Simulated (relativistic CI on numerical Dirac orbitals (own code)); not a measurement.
Calculated at this level of theory: Dirac-Coulomb-Breit CI, orbitals from a KLI potential per configuration, model QED, unscaled Slater integrals (own radial code, finite nucleus).

The strongest absorption lines from the ground level of an ion, among the configurations computed and to levels below about 334 eV (vacuum wavelength in Å, gf): 37.298 (0.57), 37.725 (6.2), 37.759 (1.8), 37.890 (3.5), 37.953 (0.71), 38.043 (6.8), 38.060 (1.2), 47.828 (0.56).

(1) Which ion is it?
A. Rn⁴⁵⁺
B. Rn⁴⁷⁺
C. Pb⁴¹⁺
D. Rn⁴³⁺

Answers

(1) A. Rn⁴⁵⁺ has 41 electrons and the ground level 4s2 4p6 4d5 2D_5/2; the strongest line goes to 4s2 4p6 4d4 4f 4D°_7/2. The pattern of lines fixes the number of electrons, and along that sequence the line energies rise steadily with the charge (about as its square where n changes within one kind of shell, about linearly where n is kept but much faster in heavy ions where fine structure, which grows about as Z⁴, sets the gap, and irregularly where shells cross), which fixes Z. Configurations outside the model, such as inner-shell arrays, can give stronger lines. At this charge energies of transitions that change n are usually good to better than 1 %, and those within a shell (Δn = 0) to a few per cent.

LS names give the leading component of a level, which can be under half, so a name can repeat, a term be missing and a line seem to break the LS rules.

The calculation behind this took 1.9 s (wall time) on one thread of Arm Neoverse N1. The host was shared, so the time is rough.
